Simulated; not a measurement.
Ra83+, configuration [He] 2s2 2p1. All-electron calculation, scalar-relativistic Kohn-Sham, exchange-only LDA, spin-polarised, spherical densities, point nucleus; open shells are filled with parallel spins first (spin-orbit coupling, left out, can overturn this in heavy ions). Program: a radial shooting solver on a logarithmic mesh with Libxc functionals.

Radial electron density D(r) = 4 pi r^2 rho(r):

```
   r/bohr * D(r) (the largest magnitude, 117, reaches the edge; | marks zero)
 0.001097 |        *
 0.001198 |         *
 0.001319 |           *
 0.001452 |            *
 0.001585 |              *
 0.001745 |                *
 0.001921 |                  *
 0.002097 |                    *
 0.002309 |                      *
 0.002541 |                         *
 0.002775 |                           *
 0.003055 |                              *
 0.003362 |                                 *
 0.003672 |                                    *
 0.004042 |                                       *
 0.004449 |                                          *
 0.004858 |                                            *
 0.005348 |                                               *
 0.005886 |                                                 *
 0.006428 |                                                   *
 0.007075 |                                                     *
 0.007788 |                                                      *
 0.008505 |                                                      *
 0.009362 |                                                     *
  0.01031 |                                                    *
  0.01125 |                                                  *
  0.01239 |                                               *
  0.01363 |                                            *
  0.01489 |                                        *
  0.01639 |                                    *
  0.01804 |                                *
   0.0197 |                             *
  0.02169 |                         *
  0.02387 |                       *
  0.02607 |                     *
  0.02869 |                     *
  0.03158 |                     *
  0.03449 |                      *
  0.03796 |                       *
  0.04179 |                        *
  0.04563 |                         *
  0.05023 |                         *
  0.05529 |                       *
  0.06038 |                     *
  0.06646 |                  *
  0.07316 |              *
  0.07989 |           *
  0.08794 |       *
   0.0968 |     *
   0.1057 |   *
   0.1164 | *
   0.1281 |*
   0.1399 *
    0.154 *
   0.1695 *
   0.1851 *
   0.2037 *
```

D(r) has 2 maxima, at r = 0.00837, 0.0464 bohr, and minima at 0.0289 bohr, inside which lie 2.15 electrons.

Timing: the calculation behind this needed 0.06 s of wall time on one thread (processor not recorded).
